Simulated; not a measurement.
Values are calculated unless marked as measured or tabulated.
Q: Code: a radial shooting solver on a logarithmic mesh with Libxc functionals. Model: scalar-relativistic Kohn-Sham, LDA (Slater exchange, Perdew-Wang correlation), spin-polarised, spherical densities, finite nucleus; Fermi nuclear charge, rms radius of each element as measured or else 0.836 A^(1/3) + 0.57 fm. Response by self-consistent Sternheimer equations with the Hartree and adiabatic LDA kernel, the relativistic mass of each level held fixed and spin-orbit coupling left out. For heavy and open-shell atoms this level of theory can miss by tens of per cent. Estimate the static dipole polarisabilities of Pb2+ ([Hg]) and Fr7+ ([Hg]) and the C6 coefficients of the three pairs.

A: alpha = 12.95 and 3.741 bohr^3; C6 = 89.96 (Pb2+-Pb2+), 36.07 (Pb2+-Fr7+), 15.78 (Fr7+-Fr7+) hartree bohr^6.

Cost: of two timed runs behind this, the shorter took 1.5 s of wall time and the longer 1.6 s, on one thread (processor not recorded).
